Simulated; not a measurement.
Correlation energies from several functionals, in hartree. Species: Bh [Rn] 5f14 6d5 7s2; Rb [Kr] 5s1; Cr+ [Ar] 3d5. All-electron calculation, non-relativistic Kohn-Sham, PBE, spin-polarised, spherical densities, point nucleus. Program: a radial shooting solver on a logarithmic mesh with Libxc functionals. Every spin shell is full or empty, so the densities are truly spherical. Functionals are evaluated on that one density, not self-consistently.

| functional | Bh | Rb | Cr+ |
|---|---|---|---|
| PW92 | -11.543 | -3.3448 | -1.9208 |
| PZ | -11.554 | -3.3428 | -1.9105 |
| Wigner | -5.7123 | -1.9277 | -1.1104 |
| Chachiyo | -11.424 | -3.2971 | -1.8838 |
| PBE | -6.9788 | -1.7989 | -0.97730 |
| LYP | -5.9078 | -1.7827 | -1.0069 |
| P86 | -7.8097 | -2.0494 | -1.1054 |
| PW91 | -7.4601 | -1.9509 | -1.0667 |
| AM05 | -10.947 | -3.0923 | -1.7608 |
| OP (B88) | -5.8187 | -1.7203 | -0.96900 |
| TPSS | -6.9725 | -1.8008 | -0.97965 |
| revTPSS | -7.0227 | -1.8280 | -0.99751 |
| SCAN | -7.0509 | -1.7982 | -0.97943 |
| Tao-Mo | -6.8544 | -1.7194 | -0.91956 |

Run times: 3 timed runs behind this took 0.14 to 0.31 s of wall time each, on one thread (processor not recorded).
